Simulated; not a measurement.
Program: an electronic-structure code. Geometries: PBE0-D4/def2-TZVP. ΔE: electronic, gas phase. CCSD(T)/CBS is the MP2 limit (def2-TZVPP, def2-QZVPP) plus CCSD(T) − MP2 in def2-TZVPP, frozen cores. Functionals use def2-TZVPP. B3LYP here is the variant with VWN-RPA as its local correlation; programs differ in this. HSE06 is defined as in plane-wave codes. For Ga outer-core shells are correlated without core-valence functions, which leaves a few kJ/mol of doubt a bond. Scalar relativity is left out up to krypton. Each species was taken in one conformer, which may not be the lowest.

Reaction (redistribution): `[NH2][Ga]([F])[F]` + `N#[C][Al]([Cl])[Cl]` → `N#[C][Ga]([F])[F]` + `[NH2][Al]([Cl])[Cl]`

`[NH2][Ga]([F])[F]`:

Cartesian coordinates in Å:
```
N 1.009 0.016 0.227
Ga -0.750 0.050 -0.102
F -1.467 1.168 -1.224
F -1.876 -0.971 0.744
H 1.659 0.480 -0.382
H 1.426 -0.744 0.737
```

`N#[C][Al]([Cl])[Cl]`:

Cartesian coordinates in Å:
```
N -1.952 -1.394 0.570
C -1.040 -0.741 0.304
Al 0.474 0.339 -0.138
Cl 0.223 2.379 -0.299
Cl 2.295 -0.583 -0.436
```

`N#[C][Ga]([F])[F]`:

Cartesian coordinates in Å:
```
N -1.317 2.034 -0.097
C -0.691 1.069 -0.051
Ga 0.342 -0.528 0.025
F 0.214 -1.748 -1.188
F 1.452 -0.827 1.311
```

`[NH2][Al]([Cl])[Cl]`:

Cartesian coordinates in Å:
```
N 0.084 -0.887 -0.520
Al -0.059 0.615 0.361
Cl -1.310 0.735 2.020
Cl 1.022 2.287 -0.247
H -0.406 -1.733 -0.284
H 0.668 -1.018 -1.329
```

```tsv
level	ΔE (kJ/mol)	difference from CCSD(T)/CBS
LDA (SPW92)	-20.8	-2.5
PBE-D4	-21.3	-3.0
BLYP-D4	-21.9	-3.6
r2SCAN-D4	-22.7	-4.4
B97M-V	-23.5	-5.2
PBE0-D4	-21.9	-3.6
B3LYP-D4	-22.2	-3.9
r2SCANh-D4	-22.7	-4.4
r2SCAN0-D4	-22.9	-4.6
BHLYP-D4	-23.3	-5.0
CAM-B3LYP-D4	-22.7	-4.4
ωB97X-V	-22.6	-4.3
ωB97M-V	-23.6	-5.3
B2PLYP	-22.1	-3.8
PBE-QIDH	-22.6	-4.3
PBE	-20.9	-2.6
revPBE	-20.8	-2.5
BLYP	-20.9	-2.6
r2SCAN	-22.7	-4.4
PBE0	-21.6	-3.3
B3LYP	-21.5	-3.2
r2SCAN0	-22.9	-4.6
HSE06	-21.5	-3.2
BHLYP	-22.7	-4.4
LC-ωPBE	-23.0	-4.7
RPA@PBE/def2-TZVPP	-22.5	-4.2
HF/def2-SVP	-19.2	-0.9
MP2/def2-SVP	-16.4	1.9
CCSD/def2-SVP	-16.8	1.5
CCSD(T)/def2-SVP	-16.2	2.1
HF/def2-TZVPP	-24.6	-6.3
MP2/def2-TZVPP	-22.8	-4.5
SCS-MP2/def2-TZVPP	-23.1	-4.8
CCSD/def2-TZVPP	-24.0	-5.7
CCSD(T)/def2-TZVPP	-23.6	-5.3
HF/def2-QZVPP	-24.7	-6.4
MP2/def2-QZVPP	-19.8	-1.5
SCS-MP2/def2-QZVPP	-20.6	-2.3
MP2/CBS(def2)	-17.5	0.8
CCSD/CBS(def2)	-18.7	-0.4
CCSD(T)/CBS	-18.3	0
```

Largest T1 diagnostic among the species: 0.015.

Leaving LDA and LC-ωPBE aside and taking each functional with its dispersion term where it has one, the values spread over 2.3 kJ/mol, from ωB97M-V to PBE-D4.

CCSD(T)/CBS has its own doubt, a few kJ/mol and more with outer-core shells, so smaller differences from it don't rank the levels.

Wall-clock times of runs on species here (5 to 6 atoms): BLYP-D4/def2-TZVPP single point (4 runs), 1.6 to 2.2 s each on 2 threads; BHLYP-D4/def2-TZVPP single point (4 runs), 2.2 to 3.4 s each on 2 threads; r2SCAN-D4/def2-TZVPP single point (4 runs), 2.8 to 6 s each on 2 threads; CCSD(T)/def2-QZVPP single point, 6 s on one NVIDIA H100 GPU, with 2 threads; wB97M-V/def2-TZVPP single point (4 runs), 7 to 14 s each on 2 threads; PBE0-D4/def2-TZVP vibrational analysis (4 runs), 21 s to 1.8 min each on 2 threads, plus one NVIDIA H100 GPU for one of the runs. The processor was AMD EPYC 7R13 (where recorded). Some hosts and some GPUs were shared, and the program was a development build.
